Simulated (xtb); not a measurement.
xtb input (GFN2-xTB):

```bash
xtb mol.xyz --gfn 2 --ohess tight --chrg 0 --uhf 1
```
mol.xyz:
```
7

C      1.73500447    -0.05264417    -0.08891039
C      0.52813568    -0.19375489     0.14986857
C     -0.90622100    -0.47643398     0.41660008
O     -1.64634291     0.56822014    -0.20292091
H      2.71931827     0.10499817    -0.24815364
H     -1.18475979    -1.41492888    -0.05625669
H     -1.21773473     1.44417162     0.10535949
```

End of the output:

```
       1    181.24    -0.69040 ( 99.42%)    -0.67470 (  0.58%)    -0.69031
       2    258.84    -0.49778 ( 99.86%)    -0.56922 (  0.14%)    -0.49788
   ------------------------------------------------------------------------

   temp. (K)  partition function   enthalpy   heat capacity  entropy
                                   cal/mol     cal/K/mol   cal/K/mol   J/K/mol
 298.15  VIB   3.84                 1384.270     10.480      7.318
         ROT  0.276E+05              888.752      2.981     23.302
         INT  0.106E+06             2273.022     13.461     30.620
         TR   0.395E+27             1481.254      4.968     37.922
         TOT                        3754.2759    18.4288    68.5413   286.7768

       T/K    H(0)-H(T)+PV         H(T)/Eh          T*S/Eh         G(T)/Eh
   ------------------------------------------------------------------------
    298.15    0.598282E-02    0.515532E-01    0.325662E-01    0.189870E-01
   ------------------------------------------------------------------------

         :::::::::::::::::::::::::::::::::::::::::::::::::::::
         ::                  THERMODYNAMIC                  ::
         :::::::::::::::::::::::::::::::::::::::::::::::::::::
         :: total free energy         -11.857676813745 Eh   ::
         ::.................................................::
         :: total energy              -11.876663828397 Eh   ::
         :: zero point energy           0.045570379563 Eh   ::
         :: G(RRHO) w/o ZPVE           -0.026583364911 Eh   ::
         :: G(RRHO) contrib.            0.018987014652 Eh   ::
         :::::::::::::::::::::::::::::::::::::::::::::::::::::

optimized geometry written to: xtbopt.xyz

           -------------------------------------------------
          | TOTAL ENERGY              -11.876663828397 Eh   |
Note: The following floating-point exceptions are signalling: IEEE_UNDERFLOW_FLAG IEEE_DENORMAL
normal termination of xtb
          | TOTAL ENTHALPY            -11.825110629434 Eh   |
          | TOTAL FREE ENERGY         -11.857676813745 Eh   |
          | GRADIENT NORM               0.000211129905 Eh/α |
          | HOMO-LUMO GAP               3.527861651125 eV   |
           -------------------------------------------------

------------------------------------------------------------------------
------------------------------------------------------------------------
 total:
 SCF:
 ANC optimizer:
 analytical hessian:
```
